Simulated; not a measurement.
Gas-phase electronic energies from the program, PBE0-D4/def2-TZVP geometries. CCSD(T)/CBS is the MP2 limit (def2-TZVPP, def2-QZVPP) plus CCSD(T) − MP2 in def2-TZVPP, frozen cores. This one scheme is used for every species. DFT in def2-TZVPP. B3LYP here is the variant with VWN-RPA as its local correlation; programs differ in this. For Br outer-core shells are correlated without core-valence functions, which leaves a few kJ/mol of doubt a bond. Scalar relativity is left out up to krypton. Each species was taken in one conformer, which may not be the lowest. Close contacts that the SMILES don't draw, and that count in the energies: Br···Al 2.67 Å in `[CH3][AlH][SiH2]Br`.

Reaction (cleavage of the Si–Al bond): `[CH3][AlH][SiH2]Br` + `C#CO` → `C#CO[SiH2]Br` + `[CH3][AlH2]`

`[CH3][AlH][SiH2]Br`:

```xyz
10

C     0.409   -1.552    0.916
Al    0.668    0.322    0.445
Si   -1.092    1.473   -0.743
Br    0.518    0.540   -2.207
H    -0.383   -2.018    0.326
H     0.134   -1.644    1.972
H     1.327   -2.126    0.768
H     1.899    1.224    0.870
H    -2.368    0.871   -1.219
H    -1.113    2.910   -1.127
```

`C#CO`:

Cartesian coordinates in Å:
```
C 0.202 -0.265 1.062
C 0.058 0.157 -0.050
O -0.061 0.681 -1.235
H 0.326 -0.646 2.046
H -0.525 0.073 -1.822
```

`C#CO[SiH2]Br`:

Cartesian coordinates in Å:
```
C 0.597 -0.639 2.163
C 0.308 -0.742 1.004
O -0.003 -0.866 -0.247
Si -0.331 0.501 -1.158
Br -0.795 -0.233 -3.170
H 0.855 -0.563 3.191
H -1.506 1.189 -0.588
H 0.873 1.354 -1.196
```

`[CH3][AlH2]`:

```xyz
7

C     0.552    0.467   -0.528
Al   -0.665   -0.563    0.596
H     0.027    1.157   -1.193
H     1.207    1.079    0.106
H     1.206   -0.169   -1.130
H    -2.080    0.029    1.013
H    -0.246   -1.999    1.137
```

| level | ΔE (kJ/mol) |
| --- | --- |
| PBE0-D4 | -57.2 |
| ωB97X-V | -79.0 |
| B3LYP | -83.3 |
| MP2/def2-TZVPP | -87.2 |
| HF/def2-QZVPP | -117.4 |
| MP2/def2-QZVPP | -88.7 |
| MP2/CBS(def2) | -88.1 |
| CCSD/CBS(def2) | -84.5 |

(1) What does CCSD(T)/CBS give? (An estimate is asked.)

Largest T1 diagnostic among the species: 0.013.

Results:

(1) The calculation gave: -79.2 kJ/mol. The listed levels differ from it by 22.0, 0.2, -4.1, -8.0, -38.2, -9.5, -8.9, -5.3 kJ/mol.

In def2-TZVPP, CCSD(T) changes the Hartree–Fock value by +36.3 kJ/mol (the triples alone add +5.3 kJ/mol) and MP2 changes it by +27.4 kJ/mol. From PBE to PBE0 (25 % exact exchange), in def2-TZVPP and without D4, ΔE moves by −8.7 kJ/mol.

CCSD(T)/CBS has its own doubt, a few kJ/mol and more with outer-core shells, so smaller differences from it don't rank the levels.

Wall times of runs on species here (5 to 10 atoms): PBE0-D4/def2-TZVPP single point (4 runs), 0.45 to 6 s each; wB97X-V/def2-TZVPP single point (4 runs), 1.1 to 16 s each; PBE0-D4/def2-TZVP relaxation (4 runs), 3.5 to 49 s each; PBE0-D4/def2-TZVP vibrational analysis (3 runs), 10 s to 2.1 min each; CCSD(T)/def2-TZVPP single point (4 runs), 2.7 s to 4.1 min each; CCSD(T)/def2-QZVPP single point (2 runs), 33 s to 6.2 min each. They ran on 2 to 4 threads of various Arm Neoverse processors (where recorded). Some hosts were shared with other jobs. The program was a development build.
